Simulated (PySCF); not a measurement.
The aim was a calculation of sulfur monoxide (OS), triplet, at a GFN2-xTB geometry with PBE0/def2-SVPD, IEF-PCM(water) (PySCF).

Here is a job for PySCF.
```python
from pyscf import gto, scf, dft, solvent

mol = gto.Mole()
mol.atom = '''
    O    -0.000000   -0.000000   -0.978011
    S     0.000000    0.000000    0.489005
'''
mol.basis = 'def2-svpd'
mol.charge = 0
mol.spin = 2
mol.verbose = 4
mol.build()

mf = dft.UKS(mol)
mf.xc = 'pbe0'
mf.PCM()
mf.kernel()
```

It wrote (shortened):

```
PySCF version 2.14.0

[INPUT] verbose = 4
[INPUT] num. atoms = 2
[INPUT] num. electrons = 24
[INPUT] charge = 0
[INPUT] spin (= nelec alpha-beta = 2S) = 2
[INPUT] symmetry False subgroup None
[INPUT] Mole.unit = angstrom
[INPUT] Symbol           X                Y                Z      unit          X                Y                Z       unit  Magmom
[INPUT]  1 O      0.000000000000   0.000000000000  -0.978011000000 AA    0.000000000000   0.000000000000  -1.848172936812 Bohr   0.0
[INPUT]  2 S      0.000000000000   0.000000000000   0.489005000000 AA    0.000000000000   0.000000000000   0.924085523543 Bohr   0.0

nuclear repulsion = 46.1717411383107
number of shells = 20
number of NR pGTOs = 78
number of NR cGTOs = 50
basis = def2-svpd
ecp = {}

******** <class 'pyscf.dft.uks.UKS'> ********
method = UKS
initial guess = minao
damping factor = 0
level_shift factor = 0
DIIS = <class 'pyscf.scf.diis.CDIIS'>
diis_start_cycle = 1
diis_space = 8
diis_damp = 0
SCF conv_tol = 1e-09
SCF conv_tol_grad = None
SCF max_cycles = 50
direct_scf = True
direct_scf_tol = 1e-13
number electrons alpha = 13  beta = 11
XC library pyscf.dft.libxc version 7.1.2
    S. Lehtola, C. Steigemann, M. J. T. Oliveira, and M. A. L. Marques,  SoftwareX 7, 1–5 (2018)
XC functionals = pbe0
    C. Adamo and V. Barone,  J. Chem. Phys. 110, 6158 (1999)
    M. Ernzerhof and G. E. Scuseria,  J. Chem. Phys. 110, 5029 (1999)
radial grids:
    Treutler-Ahlrichs [JCP 102, 346 (1995); DOI:10.1063/1.469408] (M4) radial grids

becke partition: Becke, JCP 88, 2547 (1988); DOI:10.1063/1.454033
pruning grids: <function nwchem_prune>
grids dens level: 3
symmetrized grids: False
atomic radii adjust function: <function treutler_atomic_radii_adjust>
small_rho_cutoff = 0
Set gradient conv threshold to 3.16228e-05
tot grids = 32968
init E= -473.16781860866

cycle= 1 E= -472.873708607859  delta_E= 0.294  |g|= 0.446  |ddm|= 1.28
cycle= 2 E= -472.392940589947  delta_E= 0.481  |g|= 1.13  |ddm|= 1.04
cycle= 3 E= -472.962434143446  delta_E= -0.569  |g|= 0.0352  |ddm|= 0.76
cycle= 4 E= -472.963046855795  delta_E= -0.000613  |g|= 0.0239  |ddm|= 0.0583
cycle= 5 E= -472.963328790703  delta_E= -0.000282  |g|= 0.00762  |ddm|= 0.0195
cycle= 6 E= -472.963363857423  delta_E= -3.51e-05  |g|= 0.00161  |ddm|= 0.00995
cycle= 7 E= -472.963365726148  delta_E= -1.87e-06  |g|= 0.000375  |ddm|= 0.00254
cycle= 8 E= -472.963365835312  delta_E= -1.09e-07  |g|= 7.25e-05  |ddm|= 0.000673
cycle= 9 E= -472.963365838317  delta_E= -3.01e-09  |g|= 8.23e-06  |ddm|= 0.000105
cycle= 10 E= -472.963365838364  delta_E= -4.65e-11  |g|= 2.02e-06  |ddm|= 1.28e-05
Extra cycle  E= -472.963365838358  delta_E= 5.68e-12  |g|= 4.3e-06  |ddm|= 4.49e-06
converged SCF energy = -472.963365838358  <S^2> = 2.0095246  2S+1 = 3.006343
```

Question: Find the mistake and give the fix.

Answer: mf.PCM() returns a new object, which wasn't kept. The run ends without an error, but with the wrong result: -472.96337 Eh against -472.96593 Eh for the correct input (1.61 kcal/mol). Mend: mf = mf.PCM().
```diff
 mf.xc = 'pbe0'
-mf.PCM()
+mf = mf.PCM()
+mf.with_solvent.method = 'IEF-PCM'
+mf.with_solvent.eps = 78.3553
 mf.kernel()
```
